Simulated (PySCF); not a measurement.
Ligand exchange on a metal centre used in film growth or etching (Ti F-CH3). All species are isolated molecules in the gas phase. One relaxed conformer stands for each flexible species; it need not be the lowest.

Calculation: PBE-D3(BJ)/def2-TZVP // BP86-D3(BJ)/def2-SVP (PySCF 2.14.0). All candidates: neutral, multiplicity 1. 

```yaml
dipole_moment: 0.01 D
HOMO–LUMO gap: 3.48 eV
LUMO: -2.67 eV
```

Problem. Name which member has these values.
A. [Ti(CH3)4]
B. [Ti(F)4]
C. [Ti(F)(CH3)3]
D. [Ti(F)3(CH3)]

Solution. A, [Ti(CH3)4]. The others give [Ti(F)(CH3)3]: 1.31 D, 3.48 eV, -2.99 eV; [Ti(F)3(CH3)]: 1.38 D, 3.74 eV, -3.62 eV; [Ti(F)4]: 0.01 D, 6.33 eV, -4.10 eV
